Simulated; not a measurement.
Species: Ra2+. Configuration: [Xe] 4f14 5d10 6s1.75 6p6 6d0.25 (fractional occupations, a model configuration).

Calculated with a radial shooting solver on a logarithmic mesh with Libxc functionals: Dirac Kohn-Sham, PBE, spin-unpolarised, spherical densities, finite nucleus; open shells fill j = l - 1/2 first; Fermi nuclear charge, rms radius 5.7211 fm.

Energy parts (hartree):
part                       energy
total                 -25037.8262
kinetic                29958.5880
electron-nucleus      -63962.4787
Hartree                 9407.2364
exchange-correlation    -441.1719

Orbitals (lengths in bohr, moments of r in powers of bohr; r(max) is where P^2 peaks):
orbital	occ.	eigenvalue (hartree)	r(max)	<r^4>	<1/r>
1s1/2	2	-3818.760	0.008784	2.478e-07	113.4
2s1/2	2	-701.5469	0.05190	0.00003437	28.42
2p1/2	2	-676.0116	0.03743	0.00001988	28.39
2p3/2	4	-563.0089	0.04586	0.00003509	21.65
3s1/2	2	-174.3650	0.1462	0.001227	10.38
3p1/2	2	-162.6583	0.1357	0.001048	10.30
3p3/2	4	-136.9366	0.1525	0.001588	8.523
3d3/2	4	-117.9047	0.1177	0.001019	8.426
3d5/2	6	-112.5699	0.1223	0.001150	8.052
4s1/2	2	-43.14241	0.3265	0.02562	4.438
4p1/2	2	-37.92089	0.3229	0.02641	4.331
4p3/2	4	-31.37308	0.3561	0.03882	3.719
4d3/2	4	-22.91898	0.3450	0.04216	3.533
4d5/2	6	-21.70243	0.3547	0.04705	3.402
4f5/2	6	-10.63755	0.3059	0.05616	3.112
4f7/2	8	-10.33508	0.3103	0.05935	3.063
5s1/2	2	-9.35703	0.6901	0.5085	1.926
5p1/2	2	-7.41255	0.7143	0.6327	1.813
5p3/2	4	-5.97625	0.7868	0.9466	1.590
5d3/2	4	-3.14595	0.8675	1.834	1.353
5d5/2	6	-2.94160	0.8926	2.082	1.305
6s1/2	1.75	-1.75539	1.518	13.92	0.7889
6p1/2	2	-1.23483	1.682	23.75	0.6892
6p3/2	4	-1.01943	1.881	37.71	0.6038
6d3/2	0.25	-0.45202	2.599	191.7	0.4060
6d5/2	0	-0.43554	2.691	217.0	0.3921

The highest occupied level is 6d3/2 at -12.300 eV. The electron density at the nucleus is 4.434e+06 e/bohr^3.

The run behind this took 0.21 s (wall time) on one thread (processor not recorded).
